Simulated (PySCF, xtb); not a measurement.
Al2(mu-Me)2(OH)4 (C2H10Al2O4), SMILES [CH3][Al]([OH])[OH].[CH3][Al]([OH])[OH] (of the two monomers; the molecule is their bridged dimer), neutral, multiplicity 1. Other conformers were not sampled.

Harmonic wavenumbers (cm⁻¹) from GFN2-xTB run with xtb at its own minimum, in rising order: 48, 100, 129, 143, 145, 150, 165, 200, 203, 218, 232, 247, 277, 281, 283, 308, 351, 372, 383, 391, 398, 400, 469, 478, 485, 515, 542, 584, 770, 800, 938, 958, 1278, 1280, 1397, 1401, 1432, 1432, 2790, 2793, 2920, 2920, 2975, 2975, 3827, 3829, 3829, 3829.

Problem. What does PySCF with B3LYP-D3(BJ)/def2-SVP give at its own minimum? (The exact figures need the calculation; the answer reports its results.)

Solution. 57, 114, 150, 157, 174, 177, 178, 200, 214, 215, 221, 233, 236, 289, 291, 359, 366, 392, 494, 528, 557, 576, 587, 612, 622, 654, 679, 734, 767, 806, 894, 917, 1267, 1269, 1417, 1422, 1434, 1438, 3015, 3016, 3070, 3071, 3144, 3145, 3923, 3923, 3925, 3925. Paired by order, the mean absolute difference is 70 cm⁻¹ and the zero-point energies are 75.6 and 79.9 kcal/mol.
